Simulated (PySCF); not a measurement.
Choosing a molecule for a target property.

Each SMILES stands for a single optimised conformer of the isolated species, non-relativistic unless stated. Electronic properties by PySCF.

Dipoles, sizes and rotational constants follow the conformer. The torsions of the flexible species, by atom-mapped SMILES:
- `[CH3:1]/[CH:2]=[CH:3]\[SiH2:4][Si@H:5]([CH3:6])[SiH3:7]`: C2–C3–Si4–Si5 -70°, C3–Si4–Si5–C6 99°
- `[O:1]=[C:2]([OH:3])[c:4]1[cH:5][c:6]2[cH:7][cH:8][cH:9][cH:10][c:11]2[s:12]1`: O1–C2–C4–C5 0°, H–O3–C2–O1 0°
- `[CH3:1][C@@H:2]([F:3])[CH2:4][C@:5]1([CH3:6])[CH2:7][CH2:8][O:9]1`: C1–C2–C4–C5 163°, C2–C4–C5–C6 66°
- `[SiH3:1][C:2]([SiH3:3])([SiH3:4])[CH:5]1[CH2:6][CH2:7]1`: Si1–C2–C5–C6 80°
- `[CH3:1][O:2][C:3](=[O:4])[C:5]([F:6])([F:7])[F:8]`: C1–O2–C3–O4 0°, O2–C3–C5–F6 -60°
- `[CH2:1]=[C:2]1[C:3](=[CH2:4])[C:5]([CH:6]=[O:7])=[C:8]1[SiH3:9]`: C3–C5–C6–O7 180°

Question: Wanted: HOMO energy between -7.2 eV and -7 eV (PBE0/pcSseg-1) and smallest rotational constant below 1 GHz (GFN2-xTB), at GFN2-xTB geometries. Which candidate meets both?
A. `O=C(O)c1cc2ccccc2s1`
B. `C/C=C\[SiH2][Si@H](C)[SiH3]`
C. `COC(=O)C(F)(F)F`
D. `C[C@@H](F)C[C@]1(C)CCO1`
E. `[SiH3]C([SiH3])([SiH3])C1CC1`

Answer: D. Computed values:
| species | HOMO energy | smallest rotational constant |
| --- | --- | --- |
| COC(=O)C(F)(F)F | -9.04 eV | 1.321 GHz |
| [SiH3]C([SiH3])([SiH3])C1CC1 | -7.64 eV | 1.112 GHz |
| C/C=C\[SiH2][Si@H](C)[SiH3] | -7.28 eV | 0.824 GHz |
| C[C@@H](F)C[C@]1(C)CCO1 | -7.10 eV | 0.877 GHz |
| O=C(O)c1cc2ccccc2s1 | -6.73 eV | 0.430 GHz |

Question: Wanted: dipole moment above 2.3 D (PBE0/pcSseg-1) and HOMO–LUMO gap above 7.4 eV (PBE0/pcSseg-1), at GFN2-xTB geometries. Which candidate meets both?
A. `C=C1C(=C)C(C=O)=C1[SiH3]`
B. `COC(=O)C(F)(F)F`
C. `C1C(C1)C([SiH3])([SiH3])[SiH3]`
D. `O=C(O)c1cc2ccccc2s1`
E. `C(=C/C)/[SiH2][Si@@H]([SiH3])C`

Answer: B. Computed values:
```csv
species,dipole moment,HOMO–LUMO gap
C1C(C1)C([SiH3])([SiH3])[SiH3],0.89 D,7.91 eV
C(=C/C)/[SiH2][Si@@H]([SiH3])C,1.24 D,6.86 eV
O=C(O)c1cc2ccccc2s1,1.92 D,4.80 eV
C=C1C(=C)C(C=O)=C1[SiH3],2.63 D,4.46 eV
COC(=O)C(F)(F)F,3.20 D,8.18 eV
```

Timing: 6 timed runs behind this (PBE0/pcSseg-1 NMR shielding; inputs of 11 to 22 atoms) took 12 to 92 s of wall time each (median 48 s), on one thread of various Arm Neoverse processors (where recorded). Some hosts were shared, so the times are rough.
